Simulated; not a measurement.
# Abstraction of H: C2H5ClSi + CHBrF → C2H4ClSi + CH2BrF

Species: C2H5ClSi `C=C[SiH2]Cl`, singlet; CHBrF `F[CH]Br`, doublet; C2H4ClSi `C=C[SiH]Cl`, doublet; CH2BrF (bromofluoromethane) `FCBr`, singlet. A radical takes H: the energy is the difference in strength between the Si–H bond broken and the C–H bond made.

Shapes, held fixed at every level: PBE0-D4/def2-TZVP. Flexible molecules stand in one conformer, not always the lowest. Programs: an electronic-structure code. The zero-point and thermal change to 298 K, harmonic and unscaled (PBE0-D4/def2-TZVP), is +10.5 kJ/mol.

(1) Estimate ΔH(298 K) of this reaction.

Answers

(1) The highest level, CCSD(T)/def2-TZVPP, gives ΔH(298 K) = -32.1 kJ/mol; the levels span -32.2 to -18.6. The column of differences is taken from that level and isn't an error. No measured value is set beside it here. Spin contamination: C2H4ClSi (⟨S²⟩ up to 0.87). Open shells run unrestricted. Relativity is left out for Br. Outer-core shells of Br are correlated, in sets that cover them unevenly.

| level | kind | ΔH(298 K) (kJ/mol) | less CCSD(T)/def2-TZVPP |
| --- | --- | --- | --- |
| MP2/def2-TZVPP | perturbation theory | -24.6 | +7.5 |
| HF/def2-TZVPP | Hartree–Fock | -18.6 | +13.5 |
| r2SCAN0-D4/def2-TZVPP | global hybrid | -31.2 | +0.9 |
| B2PLYP/def2-TZVPP | double hybrid | -32.2 | -0.1 |
| CCSD(T)/def2-SVP | coupled cluster or CI | -29.6 | +2.5 |
| CCSD/def2-SVP | coupled cluster or CI | -29.0 | +3.1 |
| CCSD/def2-TZVPP | coupled cluster or CI | -30.5 | +1.6 |
| CCSD(T)/def2-TZVPP | coupled cluster or CI | -32.1 | 0.0 |

Time and hardware: 20 timed runs behind this (inputs of 4 to 9 atoms) took 0.7 s to 2.8 min of wall time each (median 5.1 s), on 2 to 4 threads of Intel Xeon Platinum 8175M (where recorded). For example: CCSD(T)/def2-SVP single point (4 runs), 0.7 to 4.5 s each; CCSD(T)/def2-TZVPP single point (4 runs), 4.7 s to 1.7 min each. This isn't a like-for-like benchmark. Some hosts were shared, so the times are rough. The program was a development build.
